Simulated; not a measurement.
Family: Ge29H36 with surface Ge-H replaced by Ge-CH3. Gas-phase values, no solvent. Each species was relaxed from one start; no search for lower structures was made at this level. All members: neutral, multiplicity 1. Level: PBE-D3(BJ)/def2-SVP.  The ionisation energy is E(N − 1 electrons) − E(N electrons) at the parent's geometry.

```json
[
 {"species": "Ge29H36 nanodot", "k (number of CH3 groups)": "0", "vertical ionisation energy (Delta-SCF) (eV)": "withheld"},
 {"species": "Ge29H35(CH3)1 nanodot, groups spread as far apart as possible", "k (number of CH3 groups)": "1", "vertical ionisation energy (Delta-SCF) (eV)": "7.16"},
 {"species": "Ge29H34(CH3)2 nanodot, groups spread as far apart as possible", "k (number of CH3 groups)": "2", "vertical ionisation energy (Delta-SCF) (eV)": "7.11"},
 {"species": "Ge29H32(CH3)4 nanodot, groups spread as far apart as possible", "k (number of CH3 groups)": "4", "vertical ionisation energy (Delta-SCF) (eV)": "7.01"},
 {"species": "Ge29H24(CH3)12 nanodot, groups spread as far apart as possible", "k (number of CH3 groups)": "12", "vertical ionisation energy (Delta-SCF) (eV)": "6.73"}
]
```

**Question.** Fit vertical ionisation energy (Delta-SCF) = a + b·x to the 4 complete rows by least squares, with x = k, the number of CH3 groups. Give a, b and the rms residual, and predict the withheld value.

**Answer.** Means of the 4 rows: x̄ = 4.75, ȳ = 7.0025 eV. Σ(x − x̄)² = 74.75 and Σ(x − x̄)(y − ȳ) = -2.8675, so b = -0.038 and a = ȳ − b·x̄ = 7.183 eV. The rms residual is 0.013 eV. At x = 0 the line gives 7.18 eV, outside the range of the fitted rows. The run for Ge29H36 nanodot gave 7.20 eV, so the line is off by 0.02 eV, within twice the rms residual.

Codes: unnamed code.
